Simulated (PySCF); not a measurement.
**Atomic charges by several schemes**

Species: C5H11NO.
Atom-mapped SMILES: `[CH3:1][N:2]1[CH2:3][CH2:4][O:5][CH2:6][CH2:7]1` (hydrogens: H8, H9, H10 on C1; H11, H12 on C3; H13, H14 on C4; H15, H16 on C6; H17, H18 on C7)

Geometry (GFN2-xTB, Å), atoms numbered from 1 in this order:
```
atom  x, y, z in Å
C1     2.125   -0.154   -0.063
N2     0.726   -0.044    0.285
C3    -0.040   -1.190   -0.171
C4    -1.487   -1.044    0.301
O5    -2.068    0.143   -0.185
C6    -1.322    1.261    0.235
C7     0.129    1.173   -0.238
H8     2.291   -0.197   -1.151
H9     2.531   -1.058    0.387
H10    2.658    0.707    0.337
H11    0.393   -2.098    0.255
H12   -0.026   -1.274   -1.273
H13   -1.505   -1.043    1.402
H14   -2.102   -1.863   -0.074
H15   -1.816    2.137   -0.188
H16   -1.336    1.326    1.334
H17    0.689    2.032    0.138
H18    0.151    1.192   -1.343
```

Density: PBE0/pcSseg-1 (PySCF); schemes: Mulliken, IAO, Hirshfeld and ESP-fitted. Isolated species at its GFN2-xTB geometry (one conformer only).

Question: Do the Mulliken, IAO, Hirshfeld and ESP-fitted schemes agree on where the charge is lowest?

Answer: The schemes don't all agree: Mulliken N2 (-0.617); IAO O5 (-0.397); Hirshfeld O5 (-0.151); ESP-fitted C1 (-0.543).

Question: Do the Mulliken, IAO, Hirshfeld and ESP-fitted schemes agree on where the charge is highest?

Answer: The schemes don't all agree: Mulliken H14 and H15 (+0.118); IAO H14 and H15 (+0.150); Hirshfeld H14 and H15 (+0.048); ESP-fitted H9 and H10 (+0.197).

Question: For which atoms does the sign change between the 4 schemes (beyond +0.03 e in one, beyond −0.03 e in another)?

Answer: C4 and C6. Atomic charges aren't observables, and each scheme defines them in its own way.

Question: Tabulate the Mulliken, IAO, Hirshfeld and ESP-fitted charges.

Answer: In e:

```tsv
atom	environment	Mulliken	IAO	Hirshfeld	ESP-fitted
C1	N-methyl carbon	-0.074	-0.305	-0.074	-0.543
N2	tertiary amine nitrogen	-0.617	-0.258	-0.102	-0.195
C3	sp3 carbon bound to nitrogen	-0.063	-0.171	-0.037	-0.132
C4	sp3 carbon bound to oxygen	+0.088	-0.055	-0.003	-0.036
O5	cyclic ether oxygen	-0.512	-0.397	-0.151	-0.313
C6	sp3 carbon bound to oxygen	+0.088	-0.055	-0.003	-0.055
C7	sp3 carbon bound to nitrogen	-0.063	-0.171	-0.037	-0.118
H8	methyl hydrogen	+0.078	+0.104	+0.026	+0.146
H9	methyl hydrogen	+0.114	+0.144	+0.044	+0.197
H10	methyl hydrogen	+0.114	+0.144	+0.044	+0.197
H11	methylene hydrogen	+0.117	+0.140	+0.045	+0.118
H12	methylene hydrogen	+0.092	+0.101	+0.023	+0.113
H13	methylene hydrogen	+0.096	+0.119	+0.031	+0.090
H14	methylene hydrogen	+0.118	+0.150	+0.048	+0.105
H15	methylene hydrogen	+0.118	+0.150	+0.048	+0.110
H16	methylene hydrogen	+0.096	+0.119	+0.031	+0.090
H17	methylene hydrogen	+0.117	+0.140	+0.045	+0.115
H18	methylene hydrogen	+0.092	+0.102	+0.023	+0.111
```

Mean size of the charges over all atoms: IAO 0.157 e, ESP-fitted 0.155 e, Mulliken 0.148 e, Hirshfeld 0.045 e. Each set sums to the total charge, 0, to within 0.001 e. The Mulliken scheme counts on each atom the diagonal of the density matrix times the overlap matrix over that atom's basis functions.

Question: Sum the charges by element, for elements with more than one atom.

Answer: 
```tsv
element	atoms	Mulliken	IAO	Hirshfeld	ESP-fitted
C	5	-0.023	-0.758	-0.153	-0.884
H	11	+1.152	+1.412	+0.406	+1.392
```

Question: How many electrons does the ESP-fitted scheme count on N2?

Answer: Z − q = 7 − (-0.195) = 7.195.

Question: How closely do the schemes follow one another over all atoms?

Answer: Correlation coefficient and root-mean-square difference: IAO with Hirshfeld 0.97, 0.123 e; IAO with ESP-fitted 0.93, 0.069 e; Mulliken with Hirshfeld 0.91, 0.161 e; Hirshfeld with ESP-fitted 0.87, 0.145 e; Mulliken with IAO 0.82, 0.122 e; Mulliken with ESP-fitted 0.66, 0.167 e.

Run time: the PBE0/pcSseg-1 NMR shielding run behind this (18 atoms in its input) took 26 s of wall time on one thread (processor not recorded).
